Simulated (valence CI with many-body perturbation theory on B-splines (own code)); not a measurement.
Mc108+: key properties

Calculated by valence CI with perturbative core correlation (CI+MBPT): five valence electrons over a frozen Dirac-Fock core [He], a basis of 9 s, 9 p, 8 d, 6 f, 3 g, 1 h functions for each j, with the one-electron correlation potential Σ1 (screened to all orders), the two-electron term Σ2, the three-electron term Σ3, Breit, model QED; selected single and double excitations, second order for the rest, scaled by the run's own slope (own B-spline code, finite nucleus).

No measured spectrum was set against this ion. As an estimate, large intervals hold to a few tenths of a per cent, small ones and those within an open d or f shell to about a per cent. Among the levels kept, up to 2300 cm⁻¹ of a level comes from second order outside the variational space, and about a tenth of that is noise between levels of different J, which matters for small intervals. The start configuration was taken from a lighter ion of the sequence.

Levels are named by their leading jj configuration (3d3/2^4 stands for four electrons in 3d with j = 3/2), which in mixed levels can hold well under half, so a name can repeat and another be missing.

Rates and lifetimes use the calculated energies. Strong lines usually hold to 10 to 20 %, long lifetimes can be off by a factor of two.

What is the ground level?

(2s^2 2p1/2^2 2p3/2) J=3/2, composition 50 % 2s2 2p3 2P° + 28 % 2s2 2p3 2D° + 22 % 2s2 2p3 4S°, g = 1.245.

Among levels below 34287 eV, which E1 lines absorb most strongly from the ground level?

to (2s^2 2p1/2^2 3d5/2) J=5/2 at 0.05028 nm, f = 0.521; to (2s 2p1/2^2 2p3/2^2) J=3/2 at 0.08997 nm, f = 0.321; to (2s 2p1/2^2 2p3/2 3p1/2) J=5/2 at 0.03700 nm, f = 0.138.

What are the static dipole polarisabilities of the lowest levels?

(2s^2 2p1/2^2 2p3/2) J=3/2 3.98e-06 (tensor 3.8e-07) bohr³, of which the core gives 1.86e-08.

How well does LS coupling describe the low levels?

Among the lowest 20 levels the leading LS term, summed over configurations, holds 61 % on average. For single configurations the figures are 61 % in LS and 100 % in jj coupling. Terms mix most in the J = 3/2 level at 23773 eV, where the leading one holds 37 %.

Where does the other parity begin?

At (2s 2p1/2^2 2p3/2^2) J=5/2, 13564 eV.

Cost: the calculation behind this needed 18 s on one thread of Arm Neoverse V1. The host was shared with other jobs.
